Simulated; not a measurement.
All-electron atom: Es69+ in [Ar] 3d10 4s2.

All-electron calculation, non-relativistic Kohn-Sham, TPSS, spin-polarised, spherical densities, point nucleus; meta-GGA in the generalised Kohn-Sham scheme; relativity is left out, which matters for an element this heavy. Program: a radial shooting solver on a logarithmic mesh with Libxc functionals.

Energy parts (eV):
part                       energy
total                  -713420.18
kinetic                 713373.71
electron-nucleus      -1523747.49
Hartree                 105432.21
exchange-correlation     -8478.62

Orbitals (lengths in bohr, moments of r in powers of bohr; r(90%) holds 90 % of the orbital's charge):
orbital,occ.,eigenvalue (eV),r(90%),<r>
1s,2,-121572.5,0.0271,0.01526
2s,2,-25037.61,0.0972,0.06354
2p,6,-24436.41,0.0862,0.05353
3s,2,-9483.681,0.223,0.1537
3p,6,-9200.496,0.215,0.1452
3d,10,-8689.093,0.191,0.1252
4s,2,-4918.171,0.408,0.2906
4p,0,-4789.431,0.404,0.2847
5s,0,-3014.534,0.649,0.4706

The highest occupied level is 4s at -4918.2 eV. The density falls to 0.001 e/bohr^3 at r = 0.70 bohr.

The run behind this took 0.13 s (wall time) on one thread (processor not recorded).
